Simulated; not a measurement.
All-electron atom: Cf25+ in [Xe] 4f14 5d5.

All-electron calculation, scalar-relativistic Kohn-Sham, BLYP, spin-unpolarised, spherical densities, finite nucleus; Fermi nuclear charge, rms radius 5.84 fm (estimated from 0.836 A^(1/3) + 0.57 fm). Program: a radial shooting solver on a logarithmic mesh with Libxc functionals.

Energy parts (hartree):
| part | energy |
|---|---|
| total | -32677.6048 |
| kinetic | 39549.4377 |
| electron-nucleus | -81992.5442 |
| Hartree | 10270.8497 |
| exchange-correlation | -505.3481 |

Orbitals (lengths in bohr, moments of r in powers of bohr; <r^-3> diverges for s and p1/2; r(90%) holds 90 % of the orbital's charge):
[
 {"orbital": "1s", "occ.": "2", "eigenvalue (hartree)": "-5003.085", "<r^-3>": "-", "<r>": "0.01240", "r(90%)": "0.0231", "<r^4>": "1.389e-07"},
 {"orbital": "2s", "occ.": "2", "eigenvalue (hartree)": "-978.0356", "<r^-3>": "-", "<r>": "0.05199", "r(90%)": "0.0815", "<r^4>": "0.00001840"},
 {"orbital": "2p", "occ.": "6", "eigenvalue (hartree)": "-797.9829", "<r^-3>": "62470", "<r>": "0.04935", "r(90%)": "0.0809", "<r^4>": "0.00001793"},
 {"orbital": "3s", "occ.": "2", "eigenvalue (hartree)": "-269.2030", "<r^-3>": "-", "<r>": "0.1343", "r(90%)": "0.197", "<r^4>": "0.0006455"},
 {"orbital": "3p", "occ.": "6", "eigenvalue (hartree)": "-219.9189", "<r^-3>": "15560", "<r>": "0.1399", "r(90%)": "0.209", "<r^4>": "0.0008092"},
 {"orbital": "3d", "occ.": "10", "eigenvalue (hartree)": "-181.2272", "<r^-3>": "1626", "<r>": "0.1277", "r(90%)": "0.197", "<r^4>": "0.0006297"},
 {"orbital": "4s", "occ.": "2", "eigenvalue (hartree)": "-87.72458", "<r^-3>": "-", "<r>": "0.2880", "r(90%)": "0.411", "<r^4>": "0.01245"},
 {"orbital": "4p", "occ.": "6", "eigenvalue (hartree)": "-71.58117", "<r^-3>": "4275", "<r>": "0.3124", "r(90%)": "0.450", "<r^4>": "0.01773"},
 {"orbital": "4d", "occ.": "10", "eigenvalue (hartree)": "-56.79839", "<r^-3>": "414.4", "<r>": "0.3220", "r(90%)": "0.474", "<r^4>": "0.02150"},
 {"orbital": "4f", "occ.": "14", "eigenvalue (hartree)": "-41.73332", "<r^-3>": "96.03", "<r>": "0.3108", "r(90%)": "0.476", "<r^4>": "0.02135"},
 {"orbital": "5s", "occ.": "2", "eigenvalue (hartree)": "-36.36740", "<r^-3>": "-", "<r>": "0.5681", "r(90%)": "0.794", "<r^4>": "0.1767"},
 {"orbital": "5p", "occ.": "6", "eigenvalue (hartree)": "-30.81744", "<r^-3>": "1249", "<r>": "0.6270", "r(90%)": "0.880", "<r^4>": "0.2645"},
 {"orbital": "5d", "occ.": "5", "eigenvalue (hartree)": "-25.27036", "<r^-3>": "114.7", "<r>": "0.6855", "r(90%)": "0.972", "<r^4>": "0.3893"}
]

The highest occupied level is 5d at -687.64 eV. The electron density at the nucleus is 1.15e+07 e/bohr^3 (large components only). The density falls to 0.001 e/bohr^3 at r = 1.59 bohr.

Timing: the run behind this took 0.15 s of wall time on one thread (processor not recorded).
